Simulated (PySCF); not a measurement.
The PySCF input for the anion CH₂NH₂⁻, with one N–H bond (to H4) stretched to 1.4 times its length. The basis has no diffuse functions, so the anion's empty levels lie too high and its HOMO-LUMO gap comes out too wide:
```python
from pyscf import gto, scf, mcscf
import numpy

mol = gto.M(
    atom='''
C    -0.08198403    0.82858640   -0.00681169
N     0.04689124   -0.73190230    0.00619811
H    -0.49812098   -1.02854792    0.82390464
H    -0.73225104   -1.16747153   -1.12004847
H     0.59202741    1.11962037    0.87526805
H     0.57939804    1.10374838   -0.90342560
''',
    basis='6-31g*',
    charge=-1,
    verbose=4,
)

mf = scf.RHF(mol)
mf.kernel()
mc = mcscf.CASSCF(mf, 3, 4)
mc.fix_spin_(ss=0.0)
mc = mc.state_average_([0.5, 0.5])
mc.kernel()
```

**Question.** What does this run give for the SCF-reference HOMO-LUMO gap, SCF-reference Mulliken (on the basis functions themselves) charges in atom order, total energy of the lowest state, nuclear repulsion energy, number of basis functions, SCF-reference HOMO energy?

**Answer.** 
```yaml
SCF-reference HOMO-LUMO gap: 10.50 eV
SCF-reference Mulliken (on the basis functions themselves) charges in atom order: C1 -0.48, N2 -0.71, H3 0.27, H4 -0.01, H5 -0.05, H6 -0.04
total_energy_of_the_lowest_state: -2569.6420 eV
nuclear_repulsion_energy: 33.6055 Eh
number_of_basis_functions: 36
SCF-reference HOMO energy: -0.04 eV
```
